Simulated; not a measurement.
Program: an electronic-structure code.

input.yaml

```yaml
accuracy: low
crystal:
  lattice:
    - [10.04, 0.0, 0.0]
    - [-5.02, 8.694895, 0.0]
    - [0.0, 0.0, 13.0]
  atoms:
    - { symbol: B, position: [-0.0221777, -0.00154059, 0.0769493] }
    - { symbol: "N", position: [0.15911127, 0.09230687, 0.07589741] }
    - { symbol: B, position: [-0.00735855, 0.25020567, 0.05927063] }
    - { symbol: "N", position: [0.16187756, 0.33644056, 0.05735436] }
    - { symbol: B, position: [0.00287144, 0.50501636, 0.06283953] }
    - { symbol: "N", position: [0.16241717, 0.59022042, 0.06634875] }
    - { symbol: B, position: [-0.00681009, 0.75412611, 0.07477763] }
    - { symbol: "N", position: [0.1610887, 0.84007019, 0.06949652] }
    - { symbol: B, position: [0.24165522, 0.00774678, 0.06379099] }
    - { symbol: "N", position: [0.41069967, 0.08636848, 0.03984183] }
    - { symbol: B, position: [0.24999788, 0.25495397, 0.06506454] }
    - { symbol: "N", position: [0.41622969, 0.34215687, 0.05225979] }
    - { symbol: B, position: [0.2473076, 0.50407443, 0.06815072] }
    - { symbol: "N", position: [0.41363212, 0.58886555, 0.07617014] }
    - { symbol: B, position: [0.24432626, 0.75896355, 0.07486041] }
    - { symbol: "N", position: [0.40562082, 0.83890085, 0.0936184] }
    - { symbol: B, position: [0.49657427, 0.00836389, 0.06487073] }
    - { symbol: "N", position: [0.66451963, 0.08748572, 0.057485] }
    - { symbol: B, position: [0.49507194, 0.25625361, 0.04443057] }
    - { symbol: "N", position: [0.6577858, 0.33591332, 0.04799439] }
    - { symbol: B, position: [0.49515903, 0.50634251, 0.05992135] }
    - { symbol: "N", position: [0.65777392, 0.58487271, 0.05085886] }
    - { symbol: B, position: [0.49504926, 0.75973516, 0.08129093] }
    - { symbol: "N", position: [0.66017085, 0.83889143, 0.07188475] }
    - { symbol: B, position: [0.7394515, 0.00206154, 0.06154804] }
    - { symbol: "N", position: [0.90232394, 0.0876962, 0.07408625] }
    - { symbol: B, position: [0.74377781, 0.25347131, 0.05463989] }
    - { symbol: "N", position: [0.91022054, 0.3326861, 0.05602993] }
    - { symbol: B, position: [0.745458, 0.50231239, 0.05867211] }
    - { symbol: "N", position: [0.91775355, 0.59106215, 0.06380386] }
    - { symbol: B, position: [0.73461451, 0.74988848, 0.07012339] }
    - { symbol: "N", position: [0.90268845, 0.83364957, 0.07862212] }
    - { symbol: "N", position: [0.78877908, 0.2336334, 0.37040325] }
    - { symbol: H, position: [0.86157233, 0.19629666, 0.39871845] }
    - { symbol: H, position: [0.82002081, 0.33125908, 0.41413721] }
    - { symbol: H, position: [0.67809694, 0.15228775, 0.38874722] }
basis:
  ecutwfc: 420.0
kpoints:
  mp_grid: { grid: [1, 1, 1] }
hamiltonian:
  xc: pbesol
scf:
  occupations: { method: fermi_dirac, width: 0.02 }
  lower_state_search: "off"
  max_iter: 71
md:
  timestep: 0.5
  n_steps: 25
  ensemble: nvt_langevin
  temperature: 1000.0
  initial_velocities: maxwell_boltzmann
  seed: 844652
  friction: 0.05
  pressure: 1.0
```

Launched with:

```bash
$ dft run input.yaml --threads 2 --pin off --max-ram 5120MiB --backend cpu --events-out ev --progress --plain --runs-dir out
```

**Question.** Does this input run?

**Answer.** The program refused the input.

```
Error: invalid value for `md.pressure`: only applies to ensemble: npt_langevin — drop it or switch ensemble
```

Timing: the PBEsol dynamics run behind this (36 atoms in its input) lasted 0.03 s of wall time on 2 threads of Intel Xeon Platinum 8488C (Sapphire Rapids). The host was shared, and the program was a development build.
